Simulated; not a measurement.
The numbers below are computed, except where a source is named.
All-electron atom: Mt in [Rn] 5f14 6d7 7s2 (a chosen configuration; the ground configuration is not known). Level of theory: Dirac Kohn-Sham, PBEsol, spin-unpolarised, spherical densities, point nucleus; open shells fill j = l - 1/2 first (a radial shooting solver on a logarithmic mesh with Libxc functionals).

Spin-orbit splittings of the eigenvalues, e(l+1/2) - e(l-1/2), with zeta = 2 splitting/(2l+1) and mean radii in bohr:

[
 {"shell": "2p", "occ.": "6", "splitting (eV)": "9332", "zeta (eV)": "6222", "<r> j=l-1/2": "0.03315", "<r> j=l+1/2": "0.04606"},
 {"shell": "3p", "occ.": "6", "splitting (eV)": "2243", "zeta (eV)": "1496", "<r> j=l-1/2": "0.1038", "<r> j=l+1/2": "0.1268"},
 {"shell": "3d", "occ.": "10", "splitting (eV)": "394.5", "zeta (eV)": "157.8", "<r> j=l-1/2": "0.1082", "<r> j=l+1/2": "0.1145"},
 {"shell": "4p", "occ.": "6", "splitting (eV)": "632.0", "zeta (eV)": "421.4", "<r> j=l-1/2": "0.2362", "<r> j=l+1/2": "0.2787"},
 {"shell": "4d", "occ.": "10", "splitting (eV)": "104.4", "zeta (eV)": "41.78", "<r> j=l-1/2": "0.2704", "<r> j=l+1/2": "0.2819"},
 {"shell": "4f", "occ.": "14", "splitting (eV)": "30.36", "zeta (eV)": "8.676", "<r> j=l-1/2": "0.2616", "<r> j=l+1/2": "0.2670"},
 {"shell": "5p", "occ.": "6", "splitting (eV)": "176.9", "zeta (eV)": "117.9", "<r> j=l-1/2": "0.4880", "<r> j=l+1/2": "0.5732"},
 {"shell": "5d", "occ.": "10", "splitting (eV)": "25.26", "zeta (eV)": "10.11", "<r> j=l-1/2": "0.6110", "<r> j=l+1/2": "0.6374"},
 {"shell": "5f", "occ.": "14", "splitting (eV)": "4.909", "zeta (eV)": "1.403", "<r> j=l-1/2": "0.7686", "<r> j=l+1/2": "0.7883"},
 {"shell": "6p", "occ.": "6", "splitting (eV)": "33.61", "zeta (eV)": "22.41", "<r> j=l-1/2": "1.081", "<r> j=l+1/2": "1.331"},
 {"shell": "6d", "occ.": "7", "splitting (eV)": "2.176", "zeta (eV)": "0.8705", "<r> j=l-1/2": "1.900", "<r> j=l+1/2": "2.089"}
]

Time and hardware: the calculation behind this took 0.23 s of wall time on one thread (processor not recorded).
